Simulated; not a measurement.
Basis sets compared for W2(Me)6 (C6H18W2). Total charge 0; singlet. Geometry r2SCAN-D4/def2-SVP. The program on 4 threads of Arm Neoverse V2 on a shared host; times are rough, and most runs start from earlier orbitals.

Cartesian coordinates in Å:
```
W -0.998 0.576 -0.011
C -2.341 -0.788 -0.897
C -1.357 0.972 2.029
C -0.568 2.278 -1.181
W 0.998 -0.576 0.011
C 1.402 -0.815 2.068
C 2.320 0.715 -1.005
C 0.544 -2.362 -1.014
H -3.304 -0.283 -1.113
H -2.529 -1.559 -0.120
H -2.003 -1.325 -1.800
H -0.636 1.772 2.302
H -1.202 0.148 2.746
H -2.380 1.379 2.160
H 0.377 2.811 -0.981
H -1.409 2.997 -1.124
H -0.509 1.905 -2.225
H 2.428 -1.212 2.206
H 0.688 -1.589 2.418
H 1.264 0.063 2.722
H 1.962 1.183 -1.939
H 3.278 0.194 -1.205
H 2.525 1.542 -0.293
H -0.397 -2.878 -0.753
H 0.463 -2.072 -2.083
H 1.387 -3.076 -0.919
```

In the def2 sets W takes a core potential; there is no spin–orbit coupling. The restricted singlet is unstable towards broken spin symmetry in Hartree–Fock (as tested in another run); at PBE-D4/def2-SVP, PBE0-D4/def2-SVP, PBE0-D4/def2-TZVP this wasn't settled.

```json
{"level": "PBE-D4/def2-SVP", "functions": "238", "energy (Eh)": "-373.2111", "HOMO (eV)": "-4.68", "LUMO (eV)": "-1.70", "wall time": "5.5 s"}
{"level": "PBE0-D4/def2-SVP", "functions": "238", "energy (Eh)": "-373.1321", "HOMO (eV)": "-5.71", "LUMO (eV)": "-0.94", "wall time": "9 s"}
```

Task: Estimate the rows for PBE-D4/def2-TZVP, PBE0-D4/def2-TZVP (with forces).

Result: 
```csv
level,functions,energy (Eh),HOMO (eV),LUMO (eV),wall time
PBE-D4/def2-TZVP,374,-373.5068,-4.74,-1.86,8 s
PBE0-D4/def2-TZVP (with forces),374,-373.4235,-5.72,-1.03,20 s
```
